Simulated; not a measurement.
An input meant for Hg₂O⁺ (charge 1, doublet; scaled by 0.96).

```yaml
crystal:
  periodic: [false, false, false]
  atoms:
    - {symbol: Hg, position_ang: [0.408254, 1.263343, -1.212033]}
    - {symbol: Hg, position_ang: [-0.488960, -0.814885, 1.525928]}
    - {symbol: O, position_ang: [0.080706, -0.448449, -0.313905]}
basis:
  gaussian: {orbitals: def2-TZVP, fitting: {mean_field: def2-universal-jkfit}}
total_charge: 1
magnetization: {spin_polarized: true, initial_magnetization: 2}
hamiltonian: {xc: {name: PBE0}, dispersion: d4}
scf: {lower_state_search: off}
```

```sh
$ dft run in.yaml --threads 4 --pin off --events-out ev --progress --plain --max-ram 3916MiB
```

Shortened log:

```
Error: a molecule whose nuclei and cores have a total charge of 48 cannot have a net charge of 1 together with 2 unpaired electrons
```

In this input the number of unpaired electrons doesn't fit the electron count. The program refused the input.

Cost: the calculation behind this (3 atoms in its input) lasted 0.05 s of wall time on 4 threads of Arm Neoverse V2. The host was shared, so the time is rough. The program was a development build.
